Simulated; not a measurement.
Input (CCSD(T)/STO-3G):

Input:
```yaml
crystal:
  periodic: [false, false, false]
  atoms:
    - {symbol: C, position_ang: [-2.25196698, -0.25485248, -0.97931092]}
    - {symbol: C, position_ang: [-1.23479052, -0.23651024, 0.16138048]}
    - {symbol: C, position_ang: [-0.61099224, 1.14666950, 0.43988460]}
    - {symbol: C, position_ang: [0.73118032, 0.82821710, 1.11102011]}
    - {symbol: C, position_ang: [1.23584857, -0.44296398, 0.38617509]}
    - {symbol: C, position_ang: [2.17130576, -0.11898373, -0.79327994]}
    - {symbol: C, position_ang: [-0.03424483, -1.10014197, -0.05153402]}
    - {symbol: H, position_ang: [-2.64732928, -1.25989029, -1.13984146]}
    - {symbol: H, position_ang: [-1.78910299, 0.07725076, -1.91131509]}
    - {symbol: H, position_ang: [-3.09480543, 0.40568021, -0.76296522]}
    - {symbol: H, position_ang: [-1.75982284, -0.56405879, 1.07554673]}
    - {symbol: H, position_ang: [-1.25311833, 1.78602088, 1.04731594]}
    - {symbol: H, position_ang: [-0.44543279, 1.66077881, -0.51154329]}
    - {symbol: H, position_ang: [0.56888908, 0.60671369, 2.16887430]}
    - {symbol: H, position_ang: [1.44392298, 1.65258531, 1.05562905]}
    - {symbol: H, position_ang: [1.79734363, -1.08390073, 1.07697955]}
    - {symbol: H, position_ang: [3.09697674, 0.33959020, -0.43677319]}
    - {symbol: H, position_ang: [1.69375301, 0.57156191, -1.49130568]}
    - {symbol: H, position_ang: [2.43068614, -1.02390554, -1.34567375]}
    - {symbol: H, position_ang: [-0.08000019, -2.09703161, -0.47094048]}
basis:
  gaussian:
    orbitals: STO-3G
magnetization: {spin_polarized: true, initial_magnetization: 1}
correlation: {method: ccsd_t, electrons: outside_noble_gas}
```

End of the output:

```
integrals: 0.03 GiB planned
682 factors; integrals over basis functions are off by at most 4.8e-5 eV
0.14 GiB of device memory are held for the factors and their scratch space
mean field: 0.20 GiB planned
mean field evaluation 1: about -7328.9680 eV, gradient 1.4e1 eV
mean field evaluation 2: about -7329.4747 eV, gradient 1.3e1 eV
mean field evaluation 4: about -7331.1841 eV, gradient 1.1e0 eV
mean field evaluation 8: about -7331.2013 eV, gradient 2.2e-2 eV
mean field evaluation 16: about -7330.7211 eV, gradient 5.3e-1 eV
mean field -7331.20133773 eV, -269.4166798950 hartree, gradient 2.0e-6 eV, S^2 0.766835; 0 other end points of the search recorded, 0 dependent functions left out
7 core orbitals not correlated
reference -7331.20133773 eV, -269.4166798950 hartree; 21, 20 occupied and 20, 21 virtual orbitals, 682 factors
second order -9.25983839 eV of doubles, -0.00000000 eV of singles
coupled cluster: 0.27 GiB planned
cycle   1  -11.26421160 eV  change    -2.0e0 eV  update   9.7e-2
cycle   2  -12.17259221 eV  change   -9.1e-1 eV  update   3.7e-2
cycle   3  -12.24732756 eV  change   -7.5e-2 eV  update   8.8e-3
cycle   4  -12.25471602 eV  change   -7.4e-3 eV  update   3.1e-3
cycle   5  -12.25595317 eV  change   -1.2e-3 eV  update   1.2e-3
cycle   6  -12.25566616 eV  change    2.9e-4 eV  update   4.2e-4
cycle   7  -12.25566645 eV  change   -2.9e-7 eV  update   1.3e-4
cycle   8  -12.25571442 eV  change   -4.8e-5 eV  update   4.9e-5
perturbative correction -0.09324631 eV, -0.0034267386 hartree
Total energy: -7343.55029846 eV, -269.8704958313 hartree
```

It need not be the lowest isomer of its formula.
